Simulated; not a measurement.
Reactions of `[OH][GaH][S][SiH3]`.

Isolated molecules relaxed with PBE0-D4/def2-TZVP; ΔE leaves out vibrations. CCSD(T)/CBS adds triple-zeta CCSD(T) − MP2 to the extrapolated MP2 energy (def2 sets, frozen cores). This one scheme is used for every species. DFT in def2-TZVPP. For Ga outer-core shells are correlated without core-valence functions, which leaves a few kJ/mol of doubt a bond. Scalar relativity is left out up to krypton. One conformer a species, not always the lowest. Close contacts that the SMILES don't draw, and that count in the energies: Cl···B 2.10 Å in `B[CH](Cl)[GaH][OH]`.

```
                                                                     reaction  CCSD(T)/CBS(def2) (kcal/mol)
                         `[OH][GaH][S][SiH3]` + H₂ → `[OH][GaH2]` + `[SiH3]S`                          21.1
            `[OH][GaH][S][SiH3]` + `BCN=C` → `C=N[CH2][GaH][OH]` + `BS[SiH3]`                             ?
                     `[OH][GaH][S][SiH3]` + HCl → `[OH][GaH][Cl]` + `[SiH3]S`                          -5.2
                     `[OH][GaH][S][SiH3]` + H₂O → `[OH][GaH][OH]` + `[SiH3]S`                           9.9
`[OH][GaH][S][SiH3]` + `N[SiH](O)CO` → `O[CH2][GaH][OH]` + `N[SiH](O)S[SiH3]`                          10.1
                   `[OH][GaH][S][SiH3]` + SiH₄ → `[SiH3][S][GaH][SiH3]` + H₂O                           9.6
             `[OH][GaH][S][SiH3]` + `BCCl` → `B[CH](Cl)[GaH][OH]` + `[SiH3]S`                             ?
                                `[OH][GaH][S][SiH3]` → `[OH][Ga]([SiH3])[SH]`                             ?
     `[OH][GaH][S][SiH3]` + `NC(O)(F)F` → `OC(F)(F)N[SiH3]` + `[OH][GaH][SH]`                           3.9
                      `[OH][GaH][S][SiH3]` + H–F → `[OH][GaH][F]` + `[SiH3]S`                           4.6
```

Q: Fill in the missing values. (Best estimate.)

A: The calculation gave: `[OH][GaH][S][SiH3]` + `BCN=C` → `C=N[CH2][GaH][OH]` + `BS[SiH3]`: +4.5 kcal/mol; `[OH][GaH][S][SiH3]` + `BCCl` → `B[CH](Cl)[GaH][OH]` + `[SiH3]S`: +24.1 kcal/mol; `[OH][GaH][S][SiH3]` → `[OH][Ga]([SiH3])[SH]`: +9.3 kcal/mol.

Largest T1 diagnostic: 0.015, for `[OH][GaH2]`.

Wall times of runs on species here (2 to 12 atoms): PBE0-D4/def2-TZVPP single point (24 runs), 0.05 to 4 s each; PBE0-D4/def2-TZVP relaxation (24 runs), 0.15 to 79 s each; CCSD(T)/def2-TZVPP single point (24 runs), 0.1 s to 4.7 min each; PBE0-D4/def2-TZVP vibrational analysis (22 runs), 0.15 s to 2.8 min each. They ran on 2 to 4 threads of various Arm Neoverse and Intel Xeon processors (where recorded). Some hosts were shared, and the program was a development build.
